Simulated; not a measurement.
Results of a calculation; reference values are marked as such.
Neutral moscovium, 115 electrons, occupied as [Rn] 5f14 6d10 7s2 7p3 (a chosen configuration; the ground configuration is not known). Level of theory: scalar-relativistic Kohn-Sham, r2SCAN, spin-polarised, spherical densities, finite nucleus; open shells are filled with parallel spins first (spin-orbit coupling, left out, can overturn this in heavy ions); meta-GGA in the generalised Kohn-Sham scheme; Fermi nuclear charge, rms radius 6.1 fm (estimated from 0.836 A^(1/3) + 0.57 fm) (a radial shooting solver on a logarithmic mesh with Libxc functionals).

Radial electron density D(r) = 4 pi r^2 rho(r):

r (bohr),D(r) (e/bohr),spin D(r)
0.001338,103.3,-0.000571
0.001571,116.8,-0.000608
0.001843,130.7,-0.000627
0.002163,144.4,-0.000613
0.002538,157.5,-0.000550
0.002979,169.0,-0.000416
0.003496,178.1,-0.000179
0.004102,184.0,0.000198
0.004814,185.9,0.000762
0.005649,183.5,0.00157
0.00663,177.3,0.00267
0.00778,168.4,0.00414
0.00913,159.3,0.00598
0.01071,153.2,0.00818
0.01257,153.5,0.0106
0.01475,162.9,0.0130
0.01731,181.6,0.0148
0.02032,206.1,0.0154
0.02384,229.4,0.0139
0.02798,242.8,0.00996
0.03284,240.1,0.00387
0.03853,222.7,-0.00249
0.04522,201.4,-0.00582
0.05307,191.8,-0.00281
0.06227,203.3,0.00701
0.07367,229.3,0.0188
0.08645,243.8,0.0217
0.1014,229.8,0.0119
0.119,194.8,-0.00130
0.1397,168.9,0.000399
0.1639,172.5,0.0215
0.1924,189.5,0.0369
0.2258,184.2,0.0214
0.2649,145.4,-0.00322
0.3109,100.5,0.0138
0.3649,79.71,0.0652
0.4282,81.17,0.0689
0.5025,81.42,0.00158
0.5897,68.86,-0.0220
0.692,50.95,0.0846
0.812,37.10,0.209
0.9529,28.56,0.167
1.118,22.31,-0.0308
1.312,16.62,-0.142
1.54,11.61,0.0467
1.807,7.699,0.506
2.121,4.952,0.991
2.489,3.141,1.26
2.921,1.977,1.23
3.427,1.211,0.968
4.022,0.6920,0.630
4.72,0.3492,0.337
5.539,0.1480,0.146
6.5,0.05040,0.0502
7.628,0.01339,0.0134
8.951,0.002694,0.00269
10.5,0.0003973,0.000397

D(r) has 5 maxima, at r = 0.00478, 0.0296, 0.0871, 0.203, 0.468 bohr, and minima at 0.0115, 0.0531, 0.148, 0.383 bohr, inside which lie 1.76, 10.48, 30.18, 62.64 electrons.

The calculation behind this took 0.27 s on one thread (processor not recorded).
